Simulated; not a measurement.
A set of 12 reactions (redistribution), with CCSD(T)/CBS values in kJ/mol:

```tsv
reaction	ΔE
`[Cl][SnH2][Si](Cl)(Cl)Cl` + `O=C=NB(F)F` → `O=C=[N][SnH2][Cl]` + `FB(F)[Si](Cl)(Cl)Cl`	93.7
`NBC[SiH2]Cl` + `[NH2][AlH][Br]` → `NBBr` + `[NH2][AlH][CH2][SiH2]Cl`	80.6
`[BH]1[O][GeH2]1` + `C#C[SiH2]O` → `[OH][GeH]1[BH][O]1` + `C#C[SiH3]`	56.6
`[CH3][SnH2][SeH]` + `C=CS[SiH3]` → `[SeH][SnH3]` + `C=C(C)S[SiH3]`	20.9
`COB(C)F` + `C[O][Ga]([OH])[Cl]` → `COB(C)OC` + `[OH][Ga]([F])[Cl]`	-9.9
`CBP` + `[SiH3]C(Cl)Br` → `CBC(Cl)Br` + `[SiH3]P`	-24.1
`[SiH3][CH2][GeH2][SH]` + `P[O][SbH2]` → `[PH2][GeH2][SH]` + `[SiH3]C[O][SbH2]`	75.5
`CN[SiH2]OC` + `CB(F)[NH][AlH2]` → `CN[SiH](F)OC` + `CB[NH][AlH2]`	-10.6
`NC[SiH2]P` + `[OH][AlH][SiH3]` → `[SiH3][AlH][PH2]` + `NC[SiH2]O`	14.3
`B[SiH](N)F` + `SC[SiH2]S` → `N[SiH](F)S` + `B[SiH2]CS`	-5.6
`C=N[SiH](N)Cl` + `[F][In]([F])[SiH3]` → `C=N[SiH]([SiH3])Cl` + `[NH2][In]([F])[F]`	110.9
`[F][Al]([Cl])[Cl]` + `CC[N](C)[GaH][Cl]` → `CC[N](C)[Al]([Cl])[Cl]` + `[F][GaH][Cl]`	53.4
```

Gas-phase electronic energies from the program, PBE0-D4/def2-TZVP geometries. CCSD(T)/CBS is the MP2 limit (def2-TZVPP, def2-QZVPP) plus CCSD(T) − MP2 in def2-TZVPP, frozen cores. This one scheme is used for every species. Functionals use def2-TZVPP. B3LYP here is the variant with VWN-RPA as its local correlation; programs differ in this. def2 core potentials past Kr. For Br, Ga, Ge, In, Sb, Se, Sn outer-core shells are correlated without core-valence functions, which leaves a few kJ/mol of doubt a bond. Scalar relativity is left out up to krypton. One conformer a species, not always the lowest. Close contacts that the SMILES don't draw, and that count in the energies: Br···B 2.46 Å in `CBC(Cl)Br`; Al···F 2.01 Å in `CB(F)[NH][AlH2]`; H···Al 1.95 Å in `CB[NH][AlH2]`.

Question: Give the mean, mean absolute and largest difference (level minus CCSD(T)/CBS, kJ/mol) for: r2SCAN-D4, B3LYP-D4, ωB97X-V, PBE, B3LYP, MP2/def2-TZVPP, SCS-MP2/def2-TZVPP, CCSD(T)/def2-TZVPP, HF/def2-QZVPP, MP2/def2-QZVPP, SCS-MP2/def2-QZVPP, HF/CBS(def2), MP2/CBS(def2), CCSD/CBS(def2). (Estimate.)

Answer: the program gave:
| level | mean | mean absolute | largest |
| --- | --- | --- | --- |
| r2SCAN-D4 | -2.5 | 4.7 | -12.0 |
| B3LYP-D4 | -1.4 | 4.7 | -11.0 |
| ωB97X-V | -2.5 | 4.1 | -14.9 |
| PBE | -4.7 | 6.5 | -23.6 |
| B3LYP | -1.1 | 4.5 | -12.1 |
| MP2/def2-TZVPP | -0.2 | 2.2 | 4.9 |
| SCS-MP2/def2-TZVPP | -0.9 | 2.5 | -7.5 |
| CCSD(T)/def2-TZVPP | -2.1 | 2.6 | -6.1 |
| HF/def2-QZVPP | 1.6 | 8.5 | -16.0 |
| MP2/def2-QZVPP | 1.1 | 1.9 | 7.3 |
| SCS-MP2/def2-QZVPP | 0.3 | 2.2 | 7.5 |
| HF/CBS(def2) | 1.6 | 8.6 | -15.9 |
| MP2/CBS(def2) | 1.9 | 2.4 | 8.0 |
| CCSD/CBS(def2) | 1.1 | 1.4 | 4.0 |

The largest T1 diagnostic in the set is 0.017, for `[BH]1[O][GeH2]1` (customary mark 0.02).

CCSD(T)/CBS is a level of theory with its own doubt, and the functionals carry their triple-zeta basis error, so these figures describe this set and don't rank the functionals.

Wall times of runs on species here (4 to 15 atoms): PBE0-D4/def2-TZVPP single point (48 runs), 0.65 to 11 s each on 2 to 4 threads, plus one NVIDIA H100 GPU for 6 of the runs; r2SCAN-D4/def2-TZVPP single point (48 runs), 1 to 14 s each on 2 to 4 threads, plus one NVIDIA H100 GPU for 6 of the runs; wB97X-V/def2-TZVPP single point (48 runs), 1.4 to 17 s each on 2 to 4 threads, plus one NVIDIA H100 GPU for 6 of the runs; MP2/def2-QZVPP single point (44 runs), 3.7 to 46 s each on 2 to 4 threads, plus one NVIDIA H100 GPU for 6 of the runs; PBE0-D4/def2-TZVP relaxation (48 runs), 3.8 s to 2.2 min each on 2 to 4 threads, plus one NVIDIA H100 GPU for 7 of the runs; PBE0-D4/def2-TZVP vibrational analysis (33 runs), 8 s to 4.8 min each on 2 to 4 threads. They ran on various AMD EPYC, Arm Neoverse and Intel Xeon processors (where recorded). Some hosts and some GPUs were shared with other jobs. The program was a development build.
